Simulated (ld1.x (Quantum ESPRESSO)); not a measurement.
# copper (Cu) ultrasoft: all-electron and pseudo phase curves

- Element: copper
- Generator: ld1.x (Quantum ESPRESSO) 7.5
- Type: ultrasoft
- Functional: LDA (PZ)
- Relativity: scalar-relativistic
- Frozen core: [Ar]
- Valence charge: 11
- Reference configuration: 3d9 4s2 4p0
- Partial waves: 4s (bound): rcut 1.68, rcutus 1.78 bohr; 4s channel at 0.1 Ry: rcut 1.68, rcutus 1.78 bohr; 4p (bound, empty): rcut 2.20, rcutus 2.75 bohr; 4p channel at 0.55 Ry: rcut 2.20, rcutus 2.75 bohr; 3d (bound): rcut 1.55, rcutus 1.80 bohr; 3d channel at 0.1 Ry: rcut 1.55, rcutus 1.80 bohr
- Local potential: all-electron potential smoothed inside 1.90 bohr (lloc = -1)
- Core correction: a·sin(br)/r model core inside 0.85 bohr
- Augmentation charge: built from norm-conserving waves at rcut, not smoothed further

The phase is arctan(r·u′/u) with u = r·R(r), unwrapped; energies in Ry, scanned from -3 to 5 Ry. A pole is an energy at which the radial function vanishes at the test radius. The pseudo phase is shifted by a multiple of π to meet the all-electron one at the reference energy, and phase errors are pseudo minus all-electron; the curves can meet again beyond the range given. Levels narrower than the energy grid can be missing from the lists of poles.

For each channel, where are the poles, and over which energies does the pseudopotential scatter like the atom?

```csv
channel,radius (bohr),reference energy (Ry),"poles, all-electron","poles, pseudo",unbroken range about the reference energy with phases within 0.05 rad,phase error 1 Ry above the reference energy (rad)
s,3.01,-0.44,0.36,0.36,below 2.6,+0.000
p,3.01,-0.09,1.22,1.22,below 3.3,+0.000
d,3.01,-0.72,"-0.69, 2.81",-0.68,below -0.1,+0.103
```

The ghost test of this file was not conclusive. Its overlap operator is not positive definite in a basis up to 400 Ry (lowest eigenvalue d -0.0005), so the file is unfit for use: the generalised eigenproblem breaks down once the basis is large enough, and its test numbers describe a broken file.

Phases in the s channel:

| E (Ry) | all-electron | pseudo |
| --- | --- | --- |
| -3.00 | 1.353 | 1.353 |
| -2.52 | 1.325 | 1.325 |
| -2.04 | 1.281 | 1.281 |
| -1.56 | 1.202 | 1.202 |
| -1.08 | 0.997 | 0.997 |
| -0.60 | -0.138 | -0.139 |
| -0.12 | -1.344 | -1.344 |
| 0.36 | -1.572 | -1.572 |
| 0.84 | -1.680 | -1.680 |
| 1.32 | -1.775 | -1.775 |
| 1.80 | -1.910 | -1.907 |
| 2.28 | -2.219 | -2.206 |
| 2.76 | -3.286 | -3.226 |
| 3.24 | -4.202 | -4.175 |
| 3.72 | -4.458 | -4.444 |
| 4.20 | -4.565 | -4.556 |
| 4.68 | -4.627 | -4.618 |

The run behind this took 1.8 s on one thread (processor not recorded).
